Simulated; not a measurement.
Effect of the nuclear size on neutral moscovium, [Rn] 5f14 6d10 7s2 7p3. All-electron calculation, Dirac Kohn-Sham, relativistic LDA (MacDonald-Vosko exchange, VWN5 correlation), spin-unpolarised, spherical densities, finite nucleus; open shells are shared between the two j in proportion to 2j + 1; Fermi nuclear charge, rms radius 6.1 fm. Program: a radial shooting solver on a logarithmic mesh with Libxc functionals. The rms radius is varied about that value; shifts are against it.

| rms radius (fm) | total energy shift (eV) | density at nucleus (e/bohr^3) | 1s1/2 shift (meV) | 2s1/2 shift (meV) | 6s1/2 shift (meV) | 6p1/2 shift (meV) | 7s1/2 shift (meV) | 7p1/2 shift (meV) | 7p3/2 shift (meV) |
|---|---|---|---|---|---|---|---|---|---|
| 5.0965 | -1120 | 5.382e+07 | -388000 | -85900 | -467 | -72.5 | -66.2 | -4.69 | 3.18 |
| 5.7435 | -400 | 4.779e+07 | -139000 | -30700 | -167 | -26.0 | -23.7 | -1.69 | 1.14 |
| 6.1036 | 0 | 4.498e+07 | 0.000 | 0.000 | 0.000 | 0.000 | 0.000 | 0.000 | 0.000 |
| 6.5431 | 489 | 4.197e+07 | 170000 | 37500 | 203 | 31.9 | 28.8 | 2.07 | -1.40 |
| 6.9337 | 923 | 3.961e+07 | 321000 | 70700 | 384 | 60.4 | 54.4 | 3.93 | -2.64 |

Slopes of the eigenvalues against <r^2> in GHz/fm^2, as finite differences over the two radii next to the reference (eigenvalue slopes, not the field-shift constants of lines): 1s1/2 7600000, 2s1/2 1680000, 6s1/2 9110, 6p1/2 1430, 7s1/2 1290, 7p1/2 92.6, 7p3/2 -62.5.

Cost: 5 timed runs behind this needed 0.31 to 0.32 s of wall time each (median 0.31 s), on one thread (processor not recorded).
